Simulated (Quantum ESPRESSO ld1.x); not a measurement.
The numbers below are computed, except where a source is named.
Species: Pa66+. Configuration: [Ar] 3d7. Level of theory: scalar-relativistic Kohn-Sham, LDA (Slater exchange, VWN5 correlation), spin-polarised, spherical densities, point nucleus; open shells are filled with parallel spins first (ld1.x of Quantum ESPRESSO 7.5). Some entries of the table are withheld. Estimate them.

| orbital | occ. | eigenvalue (eV) | <r^2> (bohr^2) | <1/r> (bohr^-1) |
|---|---|---|---|---|
| 1s up | 1 | -117630 | 0.0002696 | 120.6 |
| 1s down | 1 | -117629 | 0.0002696 | 120.6 |
| 2s up | 1 | -25593.9 | 0.004006 | 28.49 |
| 2s down | 1 | -25577.0 | 0.004003 | 28.51 |
| 2p up | 3 | -22105.0 | 0.003554 | 23.90 |
| 2p down | 3 | -22090.3 | 0.003550 | 23.91 |
| 3s up | 1 | -9482.12 | 0.02423 | 10.88 |
| 3s down | 1 | -9462.02 | 0.02427 | 10.87 |
| 3p up | 3 | -8492.57 | 0.02534 | 9.596 |
| 3p down | 3 | -8473.06 | 0.02539 | 9.583 |
| 3d up | 5 | -7704.76 | 0.02047 | (1) |
| 3d down | 2 | -7680.88 | 0.02053 | (2) |

Answer. 
(1) 3d up <1/r> (bohr^-1): 8.919
(2) 3d down <1/r> (bohr^-1): 8.910

Cost: the calculation behind this took 0.66 s of wall time on one thread (processor not recorded).
